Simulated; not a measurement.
Results of a calculation; reference values are marked as such.
Fl, 114 electrons, occupied as [Rn] 5f14 6d10 7s2 7p2 (a chosen configuration; the ground configuration is not known). Level of theory: Dirac Kohn-Sham, Wu-Cohen GGA, spin-unpolarised, spherical densities, finite nucleus; open shells fill j = l - 1/2 first; Fermi nuclear charge, rms radius 6.1 fm (estimated from 0.836 A^(1/3) + 0.57 fm) (a radial shooting solver on a logarithmic mesh with Libxc functionals).

Unscreened Slater integrals over Kohn-Sham orbitals (eV). Large and small components are both included. Empty in this configuration: 7p3/2.

| integral | value |
|---|---|
| F0(7p1/2,7p1/2) | 8.8169 |
| F0(7p1/2,6d5/2) | 10.576 |
| G3(7p1/2,6d5/2) | 2.3450 |
| F0(7p1/2,7s1/2) | 9.7492 |
| G1(7p1/2,7s1/2) | 6.3236 |
| F0(7p1/2,6d3/2) | 10.729 |
| G1(7p1/2,6d3/2) | 2.7715 |
| F0(7p1/2,7p3/2) | 6.7087 |
| G2(7p1/2,7p3/2) | 2.6959 |
| F0(6d5/2,6d5/2) | 15.215 |
| F2(6d5/2,6d5/2) | 8.0480 |
| F4(6d5/2,6d5/2) | 5.3890 |
| F0(6d5/2,7s1/2) | 12.493 |
| G2(6d5/2,7s1/2) | 4.4983 |
| F0(6d5/2,6d3/2) | 15.779 |
| F2(6d5/2,6d3/2) | 8.3336 |
| G2(6d5/2,6d3/2) | 8.2784 |
| G4(6d5/2,6d3/2) | 5.5592 |
| F0(6d5/2,7p3/2) | 7.3153 |
| F2(6d5/2,7p3/2) | 1.9991 |
| G1(6d5/2,7p3/2) | 0.83212 |
| G3(6d5/2,7p3/2) | 0.64489 |
| F0(7s1/2,7s1/2) | 11.096 |
| F0(7s1/2,6d3/2) | 12.758 |
| G2(7s1/2,6d3/2) | 3.9333 |
| F0(7s1/2,7p3/2) | 7.0644 |
| G1(7s1/2,7p3/2) | 2.4591 |
| F0(6d3/2,6d3/2) | 16.421 |
| F2(6d3/2,6d3/2) | 8.7338 |
| F0(6d3/2,7p3/2) | 7.3625 |
| F2(6d3/2,7p3/2) | 1.8288 |
| G1(6d3/2,7p3/2) | 0.59607 |
| G3(6d3/2,7p3/2) | 0.49759 |
| F0(7p3/2,7p3/2) | 5.6494 |
| F2(7p3/2,7p3/2) | 2.8716 |

Timing: the calculation behind this took 0.27 s (wall time) on one thread (processor not recorded).
